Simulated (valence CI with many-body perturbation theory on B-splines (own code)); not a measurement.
Results of a calculation; reference values are marked as such.
# Sensitivity of CI+MBPT for Cf⁷⁵⁺

Level of theory: relativistic CI+MBPT: five valence electrons over a frozen Dirac-Fock core [Ar], radial functions for each j: 6 s, 6 p, 5 d, 5 f, 1 g, with the one-electron correlation potential Σ1, the two-electron term Σ2, the three-electron term Σ3, Breit, model QED; selected CI, second order for the rest, scaled by the run's own slope (own B-spline code, finite nucleus).

No measured spectrum was set against this ion. As an estimate, large intervals hold to a few tenths of a per cent, small ones and those within an open d or f shell to about a per cent. The list stops below the first excitations out of the core. Only levels of the ground parity were solved; by the run's estimate the other parity begins above the list, which can be wrong where configurations are misplaced.

The reference run has the lowest level (3d3/2^4 3d5/2) J=5/2 and an ionisation energy of 9663.29 eV. Its largest variational space holds 9998 state functions.

Levels are named by their leading jj configuration (3d3/2^4 stands for four electrons in 3d with j = 3/2), which in mixed levels can hold well under half, so a name can repeat and another be missing. Letters in brackets count levels of one name in rising energy.

Changed runs:
A. scale of Σ1 1 → 0; screening of Σ1 on → off
B. correlating orbitals by l 3 3 3 3 1 → 4 4 3 0 0; Breit term on → off; QED terms on → off
C. Davidson tolerance 2e-05 → 0.001; logarithmic knot step 0.27 → 0.33
D. start configuration 3d5 → 4d5 (bad on purpose)

Excitation energies of the reference run in cm⁻¹, and shifts in cm⁻¹:

```csv
Level,Reference,A,B,C
(3d3/2^3 3d5/2^2) J=5/2 [a],2015440,-5134,+31197,-1.5
(3d3/2^3 3d5/2^2) J=11/2,2130660,-5123,+80002,-1.6
(3d3/2^3 3d5/2^2) J=7/2 [a],2132770,-5141,+48260,-1.7
(3d3/2^3 3d5/2^2) J=3/2 [a],2167890,-5167,+28500,-1.6
(3d3/2^3 3d5/2^2) J=9/2,2212070,-5162,+61930,-1.7
(3d3/2^3 3d5/2^2) J=5/2 [b],2268620,-5192,+48208,-1.6
(3d3/2^3 3d5/2^2) J=7/2 [b],2313200,-5195,+50062,-1.7
(3d3/2^3 3d5/2^2) J=1/2,2342130,-5253,+34401,-1.7
(3d3/2^3 3d5/2^2) J=3/2 [b],2554620,-5312,+27050,-1.6
Ionisation energy (eV),9663.29,-2.16,+5.93,-0.0021
```

Run D: It gave no result: the start configuration must fill the lowest shells above the core. The program said: "4d is not the lowest shell of its kind above the core".

Time and hardware: 4 of the runs behind this took 15 to 22 s of wall time each, on one thread of Arm Neoverse V1. The hosts were shared, so the times are rough.
